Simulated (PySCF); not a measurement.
Structure problem from calculated spectra and properties.

Formula: C4H8N2O2Si2.

| Property | Result |
| --- | --- |
| Dipole | 2.66 D [PBE0/pcSseg-1] |
| NMR, other nuclei | isotropic shieldings of nuclei other than C and H, by class: -149 (1 N), -12 (1 N), -92 (1 O), 335 (1 O), 389 (1 Si), 391 (1 Si) ppm [GIAO PBE0/pcSseg-1] |
| Rotational structure | rotational constants A, B, C: 1.486, 0.622, 0.452 GHz [GFN2-xTB] |
| 13C NMR | chemical shifts (computed TMS as zero) by class: 182.8 (1 C), 172.1 (1 C), 137.4 (1 C), 127.3 (1 C) ppm [GIAO PBE0/pcSseg-1] |
| 1H NMR | chemical shifts (computed TMS as zero) by class: 7.47 (1 H), 7.03 (1 H), 6.33 (1 H), 5.60 (2 H), 5.30 (3 H) ppm [GIAO PBE0/pcSseg-1] |

The electronic properties come from PySCF, for the isolated species, density fitting. Levels stand in brackets. The structure is a single GFN2-xTB conformer in the gas phase; no vibrational or solvent corrections. Each NMR value is the plain mean over a class of atoms that symmetry, rotation or inversion makes alike.

Question: Propose a structure and show how it fits.

Answer: Numbering: `[CH2:1]=[CH:2][c:3]1[n:4][c:5]([SiH2:6][O:7][SiH3:8])[n:9][o:10]1`. Its formula, C4H8N2O2Si2, gives 4 degrees of unsaturation: 1 ring and 3 π bonds in the structure found (Kekulé form). 4 carbons fall into 4 classes; from least to most shielded: substituted aromatic carbon [C3] (182.8 ppm), substituted aromatic carbon [C5] (172.1 ppm), terminal =CH2 carbon [C1] (137.4 ppm), alkene CH carbon [C2] (127.3 ppm). Hydrogen classes from least to most shielded: 1 H on a terminal =CH2 carbon, C1 (7.47 ppm), 1 H on an alkene CH carbon, C2 (7.03 ppm), 1 H on a terminal =CH2 carbon, C1 (6.33 ppm), 2 H on an oxygen-bound silicon, Si6 (5.60 ppm), 3 H on an oxygen-bound silicon, Si8 (5.30 ppm). The other shieldings belong to: -149 ppm, pyridine-type nitrogen [N9]; -12 ppm, pyridine-type nitrogen [N4]; -92 ppm, ring oxygen [O10]; 335 ppm, siloxane oxygen [O7]; 389 ppm, oxygen-bound silicon [Si8]; 391 ppm, oxygen-bound silicon [Si6]. The optimised geometry has point group C1 and is an asymmetric top. Structure: `C=Cc1nc([SiH2]O[SiH3])no1`. The assignments are read from this structure; whether some other isomer fits the data as well wasn't checked.

Conformer computed: `[CH2:1]=[CH:2][c:3]1[n:4][c:5]([SiH2:6][O:7][SiH3:8])[n:9][o:10]1`: C1–C2–C3–N4 0°, N4–C5–Si6–O7 -31°, C5–Si6–O7–Si8 22°.

Run time: the PBE0/pcSseg-1 NMR shielding run behind this (18 atoms in its input) needed 94 s on one thread of Arm Neoverse N1, with a peak memory of 1 GiB. The host was shared with other jobs, which can slow a run.
